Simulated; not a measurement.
Results of a calculation; reference values are marked as such.
H, configuration 1s1 (the NIST ground configuration).

Level of theory: scalar-relativistic Kohn-Sham, BP86, spin-polarised, spherical densities, point nucleus; open shells are filled with parallel spins first (a radial shooting solver on a logarithmic mesh with Libxc functionals).

Energy parts (eV):
| part | energy |
|---|---|
| total | -13.615 |
| kinetic | 13.370 |
| electron-nucleus | -26.964 |
| Hartree | 8.337 |
| exchange-correlation | -8.358 |

Orbitals (lengths in bohr, moments of r in powers of bohr; r(90%) holds 90 % of the orbital's charge):
| orbital | occ. | eigenvalue (eV) | <r> | r(90%) | <r^4> |
|---|---|---|---|---|---|
| 1s up | 1 | -7.6265 | 1.540 | 2.76 | 27.46 |

The highest occupied level is 1s up at -7.626 eV. The density falls to 0.001 e/bohr^3 at r = 2.92 bohr.

Time and hardware: the run behind this took 0.05 s on one thread (processor not recorded).
